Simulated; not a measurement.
```yaml
crystal:
  periodic: [false, false, false]
  atoms:
    - {symbol: Ru, position_ang: [-0.000780, 0.000112, 0.000041]}
    - {symbol: C, position_ang: [0.224747, 1.215997, 1.862406]}
    - {symbol: N, position_ang: [0.481943, 2.588890, 1.941690]}
    - {symbol: C, position_ang: [-1.077161, 0.593065, 1.801997]}
    - {symbol: C, position_ang: [-0.891959, -0.842499, 1.791227]}
    - {symbol: C, position_ang: [0.519918, -1.107323, 1.792980]}
    - {symbol: C, position_ang: [1.212638, 0.163636, 1.804876]}
    - {symbol: H, position_ang: [1.379864, 2.814767, 2.373795]}
    - {symbol: H, position_ang: [-0.272863, 3.124352, 2.374804]}
    - {symbol: H, position_ang: [-2.038158, 1.122352, 1.831170]}
    - {symbol: H, position_ang: [-1.691623, -1.593416, 1.793055]}
    - {symbol: H, position_ang: [0.993108, -2.096983, 1.796416]}
    - {symbol: H, position_ang: [2.300037, 0.308790, 1.836750]}
    - {symbol: C, position_ang: [-0.223134, -1.216302, -1.862449]}
    - {symbol: N, position_ang: [-0.477222, -2.589774, -1.941978]}
    - {symbol: C, position_ang: [-1.213588, -0.166363, -1.805159]}
    - {symbol: C, position_ang: [-0.523957, 1.106241, -1.793024]}
    - {symbol: C, position_ang: [0.888576, 0.844946, -1.790846]}
    - {symbol: C, position_ang: [1.077248, -0.590197, -1.801629]}
    - {symbol: H, position_ang: [0.280042, -3.123818, -2.372507]}
    - {symbol: H, position_ang: [-1.373327, -2.817719, -2.376825]}
    - {symbol: H, position_ang: [-2.300620, -0.314150, -1.837279]}
    - {symbol: H, position_ang: [-0.999602, 2.094721, -1.796462]}
    - {symbol: H, position_ang: [1.686366, 1.597857, -1.792368]}
    - {symbol: H, position_ang: [2.039530, -1.117159, -1.830703]}
basis:
  gaussian: {orbitals: def2-mTZVPP}
total_charge: 1
magnetization: {spin_polarized: true, initial_magnetization: 1}
hamiltonian: {xc: {name: wPBEh}}
scf: {omitted_lower_state_checks: [starts]}
```

```sh
$ dft run in.yaml --threads 4 --pin off --events-out ev --progress --plain --max-ram 6963MiB
```

Output, abridged:

```
Functional definition: wPBEh
3237 factors; their error is unknown
189 factors; integrals over basis functions are off by at most 2.0e-7 eV
mean field evaluation 1: about -16081.2329 eV, gradient 8.1e1 eV
mean field evaluation 2: about -15756.8797 eV, gradient 2.2e2 eV
mean field evaluation 4: about -16095.5274 eV, gradient 6.4e1 eV
mean field evaluation 8: about -16111.7630 eV, gradient 8.2e-1 eV
mean field evaluation 16: about -16111.7833 eV, gradient 4.0e-2 eV
mean field evaluation 32: about -16111.9615 eV, gradient 1.5e0 eV
mean field -16112.19015826 eV, -592.1120670813 hartree, gradient 1.9e-5 eV, S^2 0.756615; 0 other end points of the search recorded, 0 dependent functions left out
reference -16112.19021643 eV, -592.1120692192 hartree; 51, 50 occupied and 280, 281 virtual orbitals, 3237 factors
Total energy: -16112.19021643 eV, -592.1120692192 hartree
Checks for a lower state left out: starts
```

Hardware: 4 threads of Arm Neoverse V2 on a shared host. Wall time 3.1 min, peak host memory 2 GiB.

In the def2 sets Ru takes a core potential; there is no spin–orbit coupling.
